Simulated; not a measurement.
Calculated with an electronic-structure code (gas phase, PBE0-D4/def2-TZVP geometries, no zero-point term in ΔE). CCSD(T)/CBS adds triple-zeta CCSD(T) − MP2 to the extrapolated MP2 energy (def2 sets, frozen cores). This one scheme is used for every species. DFT in def2-TZVPP. B3LYP here is the variant with VWN-RPA as its local correlation; programs differ in this. HSE06 is defined as in plane-wave codes.

Consider the cleavage of the B–B bond: `BB1CC1` + H–F → `FB1CC1` + BH₃.

| level | ΔE (kJ/mol) | difference from CCSD(T)/CBS |
| --- | --- | --- |
| LDA (SPW92) | -63.9 | 21.5 |
| PBE-D4 | -66.7 | 18.7 |
| revPBE-D4 | -66.2 | 19.2 |
| BLYP-D4 | -82.2 | 3.2 |
| r2SCAN-D4 | -77.5 | 7.9 |
| B97M-V | -78.7 | 6.7 |
| PBE0-D4 | -75.4 | 10.0 |
| B3LYP-D4 | -88.2 | -2.8 |
| r2SCANh-D4 | -80.1 | 5.3 |
| HSE06-D4 | -75.1 | 10.3 |
| BHLYP-D4 | -99.3 | -13.9 |
| CAM-B3LYP-D4 | -96.8 | -11.4 |
| ωB97X-V | -92.9 | -7.5 |
| ωB97M-V | -93.9 | -8.5 |
| B2PLYP | -94.5 | -9.1 |
| PBE-QIDH | -87.0 | -1.6 |
| PBE | -69.2 | 16.2 |
| revPBE | -71.0 | 14.4 |
| BLYP | -87.0 | -1.6 |
| PBE0 | -77.6 | 7.8 |
| B3LYP | -92.0 | -6.6 |
| r2SCANh | -80.9 | 4.5 |
| r2SCAN0 | -84.5 | 0.9 |
| BHLYP | -102.8 | -17.4 |
| CAM-B3LYP | -99.1 | -13.7 |
| RPA@PBE/def2-TZVPP | -96.5 | -11.1 |
| HF/def2-SVP | -132.0 | -46.6 |
| MP2/def2-SVP | -116.4 | -31.0 |
| CCSD/def2-SVP | -115.4 | -30.0 |
| HF/def2-TZVPP | -121.7 | -36.3 |
| MP2/def2-TZVPP | -92.4 | -7.0 |
| SCS-MP2/def2-TZVPP | -99.9 | -14.5 |
| CCSD/def2-TZVPP | -95.2 | -9.8 |
| CCSD(T)/def2-TZVPP | -91.6 | -6.2 |
| HF/def2-QZVPP | -121.8 | -36.4 |
| MP2/def2-QZVPP | -88.9 | -3.5 |
| SCS-MP2/def2-QZVPP | -96.6 | -11.2 |
| HF/CBS(def2) | -121.8 | -36.4 |
| MP2/CBS(def2) | -86.2 | -0.8 |
| CCSD/CBS(def2) | -89.1 | -3.7 |
| CCSD(T)/CBS | -85.4 | 0 |

Largest T1 diagnostic among the species: 0.014.

From PBE to PBE0 (25 % exact exchange), in def2-TZVPP and without D4, ΔE moves by −8.5 kJ/mol. At CCSD(T), def2-SVP lies −28.3 kJ/mol from the extrapolated value and def2-TZVPP −6.2 kJ/mol. The D4 term adds +3.9 kJ/mol with B3LYP and +2.2 kJ/mol with PBE0; it sums over pairs of atoms, weighted by their polarisabilities, and B3LYP, whose exchange is more repulsive, gets the larger term.

CCSD(T)/CBS has its own doubt, a few kJ/mol and more with outer-core shells, so smaller differences from it don't rank the levels.

Wall-clock times of runs on species here (2 to 10 atoms): HSE06-D4/def2-TZVPP single point, 0.45 s; BHLYP-D4/def2-TZVPP single point (4 runs), 0.2 to 2.6 s each; CAM-B3LYP-D4/def2-TZVPP single point (4 runs), 0.2 to 3.1 s each; CCSD(T)/def2-QZVPP single point (2 runs), 0.75 to 4.6 s each; wB97M-V/def2-TZVPP single point (4 runs), 0.55 to 8 s each; PBE0-D4/def2-TZVP vibrational analysis (4 runs), 1.2 s to 1.7 min each. They ran on 2 threads of AMD EPYC 7B13 or Arm Neoverse V1 (where recorded). Some hosts were shared, and the program was a development build.
